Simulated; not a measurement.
Species: the francium ion Fr0.8+. Configuration: [Xe] 4f14 5d10 6s(up 1, down 0.2) 6p6 7s1 (fractional occupations, a model configuration). Method: scalar-relativistic Kohn-Sham, PBE, spin-polarised, spherical densities, point nucleus; open shells are filled with parallel spins first (spin-orbit coupling, left out, can overturn this in heavy ions); computed with a radial shooting solver on a logarithmic mesh with Libxc functionals.

X-ray form factor f0, the Fourier transform of the density (f0(0) = 86.2):

sin(theta)/lambda (1/angstrom),f0 (electrons)
0.05,84.770
0.1,81.339
0.15,77.181
0.2,72.922
0.25,68.832
0.3,65.028
0.4,58.279
0.5,52.412
0.6,47.272
0.8,39.027
1,32.840
1.25,26.775
1.5,22.065
2,16.286

Run time: the run behind this took 0.25 s on one thread (processor not recorded).
